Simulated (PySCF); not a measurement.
Computed with PBE-D3(BJ)/def2-TZVP // PBE0-D3(BJ)/def2-TZVP (PySCF). Isolated molecules, 0 K electronic values unless said otherwise. Delta-SCF ions had no search for a lower state. Excitations are Tamm–Dancoff values on a coarser integration grid. The basis has no diffuse functions, so Rydberg states are missing or too high.

Reference species (SMILES): `CC1[SiH2]C=CC=1` (neutral, multiplicity 1).

The S1 oscillator strength is 0.117, the vertical ionisation energy (Delta-SCF) comes out as 8.34 eV and the brightest of the four lowest singlets (TDA) is 4.37 eV.

Changed species: `C[SiH]1C=CC=C1`.

Question: What does the change do to the S1 oscillator strength, vertical ionisation energy (Delta-SCF) and brightest of the four lowest singlets (TDA)?

Answer: the S1 oscillator strength drops by 0.045, to 0.072; the vertical ionisation energy (Delta-SCF) rises by 0.24 eV, to 8.58 eV; the brightest of the four lowest singlets (TDA) goes up by 1.19 eV, to 5.56 eV.
